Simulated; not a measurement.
`CC[N]([AlH2])CC`, 18 atoms. Total charge 0; spin multiplicity 1. All runs use 4 threads of an Arm Neoverse V2 on a shared host. Correlated methods freeze the cores.

Give the basis size and wall time and peak host memory of each of these runs. RKS HSE06 (plane-wave form)-D4/def2-TZVPP energy; RKS LC-ωPBE/def2-TZVPP energy; RKS PBE0-D4/def2-SVP energy; direct RPA on PBE orbitals/def2-TZVPP energy; RKS PBE0-D4/def2-QZVPP energy; RHF-MP2/def2-TZVPP energy; RKS ωB97M-V/def2-TZVPP energy and forces; RKS ωB97M-V/def2-QZVPP energy; RHF-CCSD(T)/def2-SVP energy; RKS PBE0-D4/def2-TZVP relaxation (27 steps); RKS PBE0-D4/def2-TZVPP energy; RKS ωB97M-V/def2-SVP energy. (Best estimate.)

Computed: Other jobs shared the machine, so times are rough.

```
                                    level                    job  functions  wall time  peak host memory (GiB)
                     RKS PBE0-D4/def2-SVP                 energy        148      2.4 s                    0.41
                   RKS LC-ωPBE/def2-TZVPP                 energy        365        6 s                    0.96
                   RKS PBE0-D4/def2-TZVPP                 energy        365      7.5 s                     1.2
RKS HSE06 (plane-wave form)-D4/def2-TZVPP                 energy        365      8.5 s                     1.3
                     RKS ωB97M-V/def2-SVP                 energy        148        9 s                    0.56
                       RHF-MP2/def2-TZVPP                 energy        365       11 s                     1.4
    direct RPA on PBE orbitals/def2-TZVPP                 energy        365       16 s                     1.5
                   RKS PBE0-D4/def2-QZVPP                 energy        715       25 s                     3.5
                   RKS ωB97M-V/def2-TZVPP      energy and forces        365       27 s                     1.9
                     RHF-CCSD(T)/def2-SVP                 energy        148       29 s                     1.3
                   RKS ωB97M-V/def2-QZVPP                 energy        715       50 s                     4.3
                    RKS PBE0-D4/def2-TZVP  relaxation (27 steps)        264    3.1 min                    0.92
```

LC-ωPBE has ω = 0.4 bohr⁻¹.
